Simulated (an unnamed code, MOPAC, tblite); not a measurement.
## How methods differ on CH3F3Si (methyltrifluorosilane)

CH3F3Si, singlet, SMILES `C[Si](F)(F)F`. Each level relaxes the structure for itself.

Quantity: the highest harmonic wavenumber at each level's own minimum, in cm⁻¹. The values are calculated.

```csv
level,kind,program,value (cm⁻¹)
PM3,semi-empirical,MOPAC,3229
GFN2-xTB,semi-empirical,tblite,3046
PM6-DH+,semi-empirical,MOPAC,2739
GFN1-xTB,semi-empirical,tblite,3025
HF/STO-3G,Hartree–Fock,unnamed code,3756
HF/3-21G,Hartree–Fock,unnamed code,3277
HF/6-31G* (Cartesian functions),Hartree–Fock,unnamed code,3284
PBE/def2-SVP,GGA,unnamed code,3096
PBE0-D4/def2-TZVP,global hybrid,unnamed code,3153
B3LYP/6-31G* (Cartesian functions),global hybrid,unnamed code,3143
```

Harmonic and unscaled. The values span 2739 to 3756 cm⁻¹. Without the sets that lack polarisation functions the rows with a basis span only 3096 to 3284 cm⁻¹.

The unnamed code was a development build.
